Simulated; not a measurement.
Results of a calculation; reference values are marked as such.
All-electron atom: Dy XXXV in [Ar] 3d10 4s1.5 4p2 5s0.5 (fractional occupations, a model configuration). Code: a radial shooting solver on a logarithmic mesh with Libxc functionals. Model: Dirac Kohn-Sham, XLYP, spin-unpolarised, spherical densities, finite nucleus; open shells fill j = l - 1/2 first; Fermi nuclear charge, rms radius 5.2218 fm.

Spin-orbit splittings of the eigenvalues, e(l+1/2) - e(l-1/2), with zeta = 2 splitting/(2l+1) and mean radii in bohr:

shell	occ.	splitting (eV)	zeta (eV)	<r> j=l-1/2	<r> j=l+1/2
2p	6	803.1	535.4	0.07424	0.08127
3p	6	172.6	115.1	0.2201	0.2326
3d	10	38.25	15.30	0.2046	0.2085
4p	2	54.25	36.17	0.4668	0.4850

The calculation behind this took 0.11 s on one thread (processor not recorded).
